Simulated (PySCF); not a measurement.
In(F)(Cl)2(OH2) (Cl₂FH₂InO), SMILES O.[In]([Cl])([F])[Cl] (of its parts, which are bonded in the computed structure), neutral, multiplicity 1.

The structure is a stationary point at PBE0-D3(BJ)/def2-SVP. The structure was generated by enumeration; whether it is a known compound was not checked. The def2 effective core potentials stand for the cores of In; spin–orbit coupling is left out.

Computed with PBE0/def2-TZVP run with PySCF.

Computed frontier levels, gap, dipole moment and polarisability:
| Property | Result |
|---|---|
| highest occupied level | -9.16 eV |
| lowest empty level | -2.38 eV |
| orbital gap | 6.78 eV |
| dipole moment | 3.30 D |
| quadrupole, principal values (traceless, Buckingham form, about the centre of nuclear charge) | -8.69, -7.43, 16.12 D·Å |
| mean static polarisability | 62.5 bohr³ (9.26 Å³) |
| polarisability, principal values | 48.7, 60.9, 78.0 bohr³ |
